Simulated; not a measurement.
Species: Rf13+. Configuration: [Rn] 5f5. All-electron calculation, Dirac Kohn-Sham, PBE, spin-unpolarised, spherical densities, point nucleus; open shells fill j = l - 1/2 first. Program: a radial shooting solver on a logarithmic mesh with Libxc functionals.

Spin-orbit splittings of the eigenvalues, e(l+1/2) - e(l-1/2), with zeta = 2 splitting/(2l+1) and mean radii in bohr:

| shell | occ. | splitting (eV) | zeta (eV) | <r> j=l-1/2 | <r> j=l+1/2 |
|---|---|---|---|---|---|
| 2p | 6 | 7209 | 4806 | 0.03660 | 0.04864 |
| 3p | 6 | 1714 | 1143 | 0.1130 | 0.1344 |
| 3d | 10 | 317.2 | 126.9 | 0.1151 | 0.1211 |
| 4p | 6 | 474.6 | 316.4 | 0.2572 | 0.2974 |
| 4d | 10 | 81.91 | 32.77 | 0.2900 | 0.3011 |
| 4f | 14 | 23.35 | 6.671 | 0.2818 | 0.2871 |
| 5p | 6 | 131.2 | 87.45 | 0.5332 | 0.6102 |
| 5d | 10 | 20.13 | 8.053 | 0.6494 | 0.6722 |
| 5f | 5 | 4.281 | 1.223 | 0.7729 | 0.7851 |
| 6p | 6 | 35.14 | 23.42 | 1.069 | 1.207 |

Time and hardware: the run behind this needed 0.22 s on one thread (processor not recorded).
